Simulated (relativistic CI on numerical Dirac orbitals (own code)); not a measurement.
# Fl L: computed level list

Method of calculation: Dirac-Coulomb-Breit CI, separate exchange-only KLI orbitals for each configuration, QED by a radiative potential, unscaled Slater integrals (own radial code, finite nucleus).

Configurations in the expansion (outside the closed core [Kr] 4d10): 4f14 5s2 5p3, 4f14 5s2 5p2 5d, 4f14 5s 5p4, 4f14 5s2 5p 5d2, 4f14 5p5, 4f14 5s2 5p2 5f, 4f14 5s 5p3 5d, 4f14 5s2 5p2 5g, 4f14 5s2 5p 5f2, 4f14 5s 5p3 5f, 4f14 5p3 5d2, 4f12 5s2 5p5, 4f14 5s2 5p 5d 5f, 4f14 5s 5p3 5g, 4f14 5s2 5p2 6s, 4f13 5s2 5p4. Levels of other configurations are missing.

The lowest level is 4f14 5s2 5p3 2P°_3/2, with 49 % of that term; Hund's rules for 4f14 5s2 5p3 give 4S° with J = 3/2, of which the calculation keeps J, while another term leads.

```
No.    Configuration  Term    J   E (Ry)    %  Lifetime (s)     jj configuration (%)
  1     4f14 5s2 5p3   2P°  3/2   0.0000   49                            5p3/2 (100)
  2  4f14 5s2 5p2 5d    2D  3/2  13.0120   43      1.46e-11      5p1/2^2 5d3/2 (100)
  3  4f14 5s2 5p2 5d    2D  5/2  17.1974   36      9.72e-13      5p1/2^2 5d5/2 (100)
  4     4f14 5s2 5p3   4S°  3/2  21.8692   55      4.25e-09      5p1/2 5p3/2^2 (100)
  5     4f14 5s2 5p3   2D°  5/2  22.2000  100      6.52e-09      5p1/2 5p3/2^2 (100)
  6     4f14 5s2 5p3   2P°  1/2  22.6897  100      5.17e-09      5p1/2 5p3/2^2 (100)
  7      4f14 5s 5p4    4P  5/2  30.6197   67      8.56e-13          5s 5p3/2^2 (97)
  8      4f14 5s 5p4    2S  1/2  31.7228   63      3.59e-13          5s 5p3/2^2 (96)
  9      4f14 5s 5p4    2P  3/2  31.8008   49      1.75e-13          5s 5p3/2^2 (94)
 10  4f14 5s2 5p2 5f   2F°  5/2  32.9799   41      6.28e-13       5p1/2^2 5f5/2 (99)
 11  4f14 5s2 5p2 5f   2F°  7/2  34.1963   37      9.49e-13       5p1/2^2 5f7/2 (99)
 12  4f14 5s2 5p2 5d    4F  5/2  34.8370   47      2.15e-11   5p1/2 5p3/2 5d3/2 (99)
 13  4f14 5s2 5p2 5d    4D  1/2  34.8946   81      2.31e-11   5p1/2 5p3/2 5d3/2 (99)
 14  4f14 5s2 5p2 5d    4F  3/2  34.9071   40      1.62e-12   5p1/2 5p3/2 5d3/2 (99)
 15  4f14 5s2 5p2 5d    2G  7/2  35.1962   55      1.16e-10   5p1/2 5p3/2 5d3/2 (99)
 16  4f14 5s2 5p2 5d    2D  5/2  36.1297   38      9.40e-14   5p1/2 5p3/2 5d3/2 (98)
 17  4f14 5s2 5p2 5d    2D  3/2  36.2078   38      7.36e-14   5p1/2 5p3/2 5d3/2 (95)
 18  4f14 5s2 5p2 5d    2P  1/2  36.2947   40      9.07e-14   5p1/2 5p3/2 5d3/2 (97)
 19  4f14 5s2 5p2 5d    4D  7/2  38.4395   49      3.35e-10  5p1/2 5p3/2 5d5/2 (100)
 20  4f14 5s2 5p2 5d    2G  9/2  38.8078   65      1.70e-08  5p1/2 5p3/2 5d5/2 (100)
 21  4f14 5s2 5p2 5d    2P  3/2  38.9881   47      1.30e-12   5p1/2 5p3/2 5d5/2 (99)
 22  4f14 5s2 5p2 5d    2F  5/2  39.0914   38      1.33e-12   5p1/2 5p3/2 5d5/2 (99)
 23  4f14 5s2 5p2 5d    4P  5/2  39.8260   40      4.20e-13   5p1/2 5p3/2 5d5/2 (97)
 24  4f14 5s2 5p2 5d    2F  7/2  39.8894   67      5.27e-13   5p1/2 5p3/2 5d5/2 (98)
 25  4f14 5s2 5p2 5d    2D  3/2  40.0180   61      7.97e-13   5p1/2 5p3/2 5d5/2 (99)
 26  4f14 5s2 5p2 5d    2P  1/2  40.1369   55      6.17e-13   5p1/2 5p3/2 5d5/2 (98)
 27  4f14 5s2 5p2 6s    4P  1/2  42.4720   45      9.12e-14         5p1/2^2 6s (100)
 28   4f14 5s 5p3 5d   4D°  5/2  43.4092   29      8.38e-12      5s 5p3/2 5d3/2 (98)
 29   4f14 5s 5p3 5d   4P°  1/2  43.4663   48      1.06e-11      5s 5p3/2 5d3/2 (98)
 30   4f14 5s 5p3 5d   4D°  3/2  43.4674   29      3.04e-12      5s 5p3/2 5d3/2 (98)
```

Energies count from the lowest computed level; ° marks odd parity; lifetimes are radiative, by E1, M1, E2, M2 decay to levels of this space only. Filled j subshells are mostly left out of the jj labels.

The mean weight of the leading LS term, summed over parents, in these 30 levels is 52 %, and that of the leading jj configuration (from the same eigenvectors) 98 %, so jj coupling describes them better and the LS labels are nominal.

At this charge energies of transitions that change n are usually good to better than 1 %, and those within a shell (Δn = 0) to a few per cent.

LS names give the leading component of a level, which can be under half, so a name can repeat, a term be missing and a line seem to break the LS rules.

Run time: the calculation behind this took 0.92 s (wall time) on one thread (processor not recorded).
